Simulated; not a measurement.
Species: C5H4F, charge -1, multiplicity 1. It need not be the lowest isomer of its formula. Whether it binds its extra electron was not tested at this geometry. 
Coordinates optimised at B3LYP-D3(BJ)/def2-TZVP:
```
C
F 1 1.3868
C 1 1.3962 2 124.36
H 3 1.0811 1 126.44 2 0.00
C 1 1.3962 2 124.36 3 -180.00
H 5 1.0811 1 126.44 2 0.00
C 3 1.4205 4 127.67 1 -180.00
H 7 1.0830 3 125.45 4 0.00
C 7 1.4051 8 126.07 3 180.00
H 9 1.0830 7 126.07 8 0.00
```
Charge -1, spin multiplicity 1.

Basis-set convergence of Hartree-Fock and CCSD correlation energies (hartree) with the program. Correlated levels leave the core frozen unless marked. Spin-orbit coupling is left out. Non-relativistic. This anion needs diffuse functions, which these sets lack.

| basis | functions | E(HF) | E(corr, CCSD) |
|---|---|---|---|
| cc-pVDZ | 104 | -291.06935 | -0.88375 |
| cc-pVTZ | 236 | -291.15466 | -1.07787 |
| cc-pVQZ | 450 | [?] | [?] |

### Question
What belongs in the gaps?

### Answer

- cc-pVQZ, E(HF): -291.17768
- cc-pVQZ, E(corr, CCSD): -1.14210
